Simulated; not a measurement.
The gradient vanishes at this geometry of BH3(SMe2) (point group Cs).

```xyz
13

B      1.3457     0.3459     1.0256
H      1.9659    -0.6256     1.3927
H      1.7337     0.8382    -0.0114
H      1.1188     1.1366     1.9125
C     -0.1096    -1.3895    -0.8183
S     -0.3955    -0.3735     0.6268
C     -1.2599     1.0056    -0.1168
H      0.4511    -0.8182    -1.5587
H     -1.0584    -1.7399    -1.2246
H      0.4867    -2.2401    -0.4901
H     -0.6383     1.4457    -0.8972
H     -1.4202     1.7378     0.6739
H     -2.2201     0.6768    -0.5143
```
Charge 0, spin multiplicity 1.

**Question.** Minimum or saddle, according to PBE0/def2-TZVP, unrestricted?

**Answer.** Minimum. Vibrational wavenumbers (cm⁻¹): 172, 197, 200, 222, 232, 276, 523, 720, 757, 784, 803, 920 (the lowest ones). No other multiplicity that converged ends lower. At this point <S²> = 0.00.
